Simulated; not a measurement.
A search over several starts for the lowest SCF solution of Cu(CO)(vinyl) (C₃H₃CuO) at the given spin, in a small basis.

```yaml
crystal:
  periodic: [false, false, false]
  atoms:
    - {symbol: Cu, position_ang: [-0.092154, -0.406020, 1.036749]}
    - {symbol: C, position_ang: [-0.097086, -0.377294, 2.842245]}
    - {symbol: O, position_ang: [-0.103601, -0.353435, 3.981567]}
    - {symbol: C, position_ang: [-0.092086, -0.422278, -0.857359]}
    - {symbol: C, position_ang: [0.156809, 0.653344, -1.633187]}
    - {symbol: H, position_ang: [-0.304857, -1.348849, -1.419628]}
    - {symbol: H, position_ang: [0.384379, 1.644481, -1.216603]}
    - {symbol: H, position_ang: [0.148597, 0.610052, -2.733784]}
basis:
  gaussian: {orbitals: def2-SVP, initial_orbitals: start.molden}
hamiltonian: {xc: pbe0, dispersion: d4}
output: {orbitals: {seedname: orbitals}}
```

The file start.molden holds the orbitals of an earlier run on this structure, at another level or in another basis.

```sh
$ dft run in.yaml --threads 4 --pin off --events-out ev --progress --plain --max-ram 3916MiB
```

Output, abridged:

```
Functional definition: PBE0
1069 factors; integrals over basis functions are off by at most 1.4e-3 eV
mean field evaluation 1: about -49823.2290 eV, gradient 4.1e0 eV
mean field evaluation 2: about -49823.3046 eV, gradient 2.6e-1 eV
mean field evaluation 4: about -49823.5723 eV, gradient 5.2e-3 eV
mean field evaluation 8: about -49815.8007 eV, gradient 5.7e1 eV
mean field evaluation 16: about -49823.5693 eV, gradient 1.1e0 eV
mean field -49823.57232708 eV, -1830.9825113899 hartree, gradient 4.9e-5 eV, S^2 0.000000; 1 other end points of the search recorded, 0 dependent functions left out
reference -49823.57236038 eV, -1830.9825126137 hartree; 29, 29 occupied and 73, 73 virtual orbitals, 1069 factors
Total energy: -49823.69745075 eV, -1830.9871096000 hartree
```

It took 1.4 s on 4 threads of Arm Neoverse V2 on a shared host.
